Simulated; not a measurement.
C₃H₁₂AsIn, charge +1, doublet (typed; the unrestricted solution is spin-contaminated), at a GFN2-xTB geometry (such geometries of metal compounds can be far from the true shape) (a state made from the parent by changing its charge; the spin is typed, not shown lowest) (all electrons, no relativity); HF/STO-3G run with an electronic-structure code.

The input:
Input:
```yaml
crystal:
  periodic: [false, false, false]
  atoms:
    - {symbol: In, position_ang: [-0.01769784, 0.36759363, 0.89775129]}
    - {symbol: C, position_ang: [2.18799080, 1.16977293, 0.70122461]}
    - {symbol: H, position_ang: [2.76210586, 0.42379118, 1.23999753]}
    - {symbol: H, position_ang: [2.22758861, 2.15105131, 1.16173724]}
    - {symbol: H, position_ang: [2.39608785, 1.18612194, -0.36408780]}
    - {symbol: C, position_ang: [-0.98582131, -1.25084585, 2.09430197]}
    - {symbol: H, position_ang: [-1.95685272, -1.46855813, 1.64932627]}
    - {symbol: H, position_ang: [-1.10815503, -0.91613224, 3.12349966]}
    - {symbol: H, position_ang: [-0.34276915, -2.13023535, 2.05762486]}
    - {symbol: C, position_ang: [-0.68393802, 2.39536661, -0.09689251]}
    - {symbol: H, position_ang: [-0.51177652, 3.17973777, 0.63233389]}
    - {symbol: H, position_ang: [-1.73740560, 2.22377920, -0.29208272]}
    - {symbol: H, position_ang: [-0.09121499, 2.51145826, -0.99882864]}
    - {symbol: As, position_ang: [-0.10355377, -1.05252541, -1.83875029]}
    - {symbol: H, position_ang: [0.55474527, -2.35296501, -2.13200987]}
    - {symbol: H, position_ang: [0.36386285, -0.46921095, -3.12825232]}
    - {symbol: H, position_ang: [-1.38113689, -1.50334922, -2.45211569]}
basis:
  gaussian:
    orbitals: STO-3G
hamiltonian:
  xc: hf
total_charge: 1
magnetization: {spin_polarized: true, initial_magnetization: 1}
```

It wrote (shortened):

```
Functional definition: HF
917 factors; integrals over basis functions are off by at most 1.0e-4 eV
mean field evaluation 1: about -217994.1279 eV, gradient 1.0e1 eV
mean field evaluation 2: about -217994.2344 eV, gradient 1.0e1 eV
mean field evaluation 4: about -217995.4919 eV, gradient 1.6e0 eV
mean field evaluation 8: about -217995.5581 eV, gradient 1.1e-3 eV
mean field evaluation 16: about -217995.0571 eV, gradient 2.4e0 eV
mean field evaluation 32: about -217995.2383 eV, gradient 1.5e0 eV
mean field -217995.55599528 eV, -8011.1889201314 hartree, gradient 2.1e-5 eV, S^2 0.853395; 0 other end points of the search recorded, 0 dependent functions left out
reference -217995.55599528 eV, -8011.1889201314 hartree; 56, 55 occupied and 16, 17 virtual orbitals, 917 factors
Total energy: -217995.55599528 eV, -8011.1889201314 hartree
```
